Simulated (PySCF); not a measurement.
Species: C7H11NOSi.
Numbering: `[N:1]#[C:2][CH2:3][C@@H:4]1[CH2:5][C@H:6]([CH:7]=[O:8])[CH2:9][SiH2:10]1`

NICS = −σ at a ghost point: NICS(0) at the centroid of the ring atoms, NICS(1) 1 Å to either side along the normal of their mean plane, zz for the tensor component along that normal. Level: GIAO PBE0/pcSseg-1 (PySCF, non-relativistic, gas phase) on the GFN2-xTB geometry, one conformer.

Ring bond lengths (Å), with Mayer bond orders in brackets: C4–C5 1.534 (0.99), C5–C6 1.530 (0.99), C6–C9 1.539 (0.99), C9–Si10 1.906 (0.91), Si10–C4 1.917 (0.85).

**Question.** What do the NICS probes read (ppm)?

**Answer.** 
| ring | type | NICS(0) | NICS(1), two faces | NICS(1)zz, two faces | rms pucker (Å) | centre to ring atoms, mean (Å) |
| --- | --- | --- | --- | --- | --- | --- |
| C4–C5–C6–C9–Si10 | 5-membered ring with Si; formal bonds all single | -5.2 | -4.1 / -4.0 | -2.2 / -1.1 | 0.20 | 1.40 |

**Question.** What can be read from them?

**Answer.** 
- C4–C5–C6–C9–Si10: mean NICS(1)zz -1.7 ppm, near zero. C4, C5, C6, C9, Si10 have four or more neighbours, and the NICS criterion for π rings isn't applied.

**Question.** What field does 14.1 T along the ring normal induce along that normal at the first NICS(1) probe listed for ring C4–C5–C6–C9–Si10, 1 Å off the ring?

**Answer.** NICSzz × B0 = -2.2 ppm × 14.1 T = -31 μT, against the applied field.

The PBE0/pcSseg-1 NMR shielding run behind this (21 atoms in its input) took 53 s of wall time on one thread of Arm Neoverse V2, with a peak memory of 1 GiB. The machine was shared, so the time is rough.
